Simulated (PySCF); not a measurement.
An unknown is described by computed data only.

Formula: C2H10InN.

- Triplet: lowest triplet excitation (Tamm–Dancoff): 5.71 eV [TDA CAM-B3LYP/def2-SVPD]
- UV, strongest line: among the 10 lowest singlet transitions: S9 at 8.08 eV (153 nm, f = 0.228) [TDDFT CAM-B3LYP/def2-SVPD]
- Rotational structure: rotational constants A, B, C: 7.486, 1.850, 1.597 GHz [PBE0-D3(BJ)/def2-SVP]
- UV, first state: lowest singlet excitation: 6.15 eV (202 nm, f = 0.012) [TDDFT CAM-B3LYP/def2-SVPD]
- 13C NMR: chemical shifts (computed TMS as zero) by class: 41.6 (2 C) ppm [GIAO KT2/pcSseg-1 (def2-TZVP on In)]
- Dipole: 4.56 D [CAM-B3LYP/def2-SVPD]
- NMR, other nuclei: isotropic shieldings of nuclei other than C and H, by class: 218 (1 N) ppm [GIAO KT2/pcSseg-1 (def2-TZVP on In)]

Electronic properties: PySCF, gas phase, density fitting. Levels stand in brackets. Geometry: PBE0-D3(BJ)/def2-SVP; no solvent, vibrations or thermal averaging. Atoms past krypton carry effective core potentials; spin–orbit coupling is left out. NMR classes are plain means over equivalent atoms (diastereotopic ones count apart unless rotation or inversion swaps them), as if these changed places fast.

Question: What is the compound? Reason from the data.

Answer: 2 carbons fall into 1 class: carbon bonded to N and 3 H (41.6 ppm, 2 C). The other shieldings belong to: 218 ppm, nitrogen bonded to 2 C, In and H. The optimised geometry has point group Cs and is an asymmetric top. Structure: `[H][In]([H])([H])<-[NH](C)C` (In(NHMe2)H3). The assignments are read from this structure; whether some other isomer fits the data as well wasn't checked.

Wall-clock times with 14 atoms in the input: KT2/pcSseg-1 In:def2-TZVP NMR shielding, 23 s; PBE0-D3(BJ)/def2-SVP geometry optimisation, 52 s; TDDFT CAM-B3LYP/def2-SVPD, 2.9 min. They ran on one thread of Arm Neoverse V1. The times give a sense of scale, and aren't a controlled comparison. The hosts were shared, so the times are rough.
